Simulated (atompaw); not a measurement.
Cl (Z = 17): PAW (atompaw) pseudisation with PBE, scalar-relativistic reference atom.

atompaw 4.2.0.5 input, output lines left out:

```
Cl 17
GGA-PBE scalarrelativistic loggrid 1500 logderivrange -5 5 251
3 3 0 0 0 0
3 1 3
0 0 0
c
c
v
c
v
2
1.20 0.90 1.05 0.65
y
-2.55
n
y
-1.2
n
y
0.05
y
2.35
n
custom polynom vanderbiltortho sinc
3 -0.5 troulliermartins
1.20
1.00
1.20
1.20
1.15
1.15
```

All-electron outer shells of the reference configuration (PBE, scalar-relativistic, ld1.x):

```json
{"shell": "3s", "level (eV)": "-44.92", "outermost node (bohr)": "0.55", "outermost maximum (bohr)": "1.24"}
{"shell": "3p", "level (eV)": "-31.68", "outermost node (bohr)": "0.53", "outermost maximum (bohr)": "1.36"}
```

(1) Does this generation succeed?

Answers

(1) No. atompaw 4.2.0.5 stopped with "atompaw: The overlap operator has at least one negative eigenvalue!": the overlap operator built from these waves and projectors is not positive definite.

Time and hardware: the atompaw run behind this lasted 0.71 s of wall time on one thread (processor not recorded).
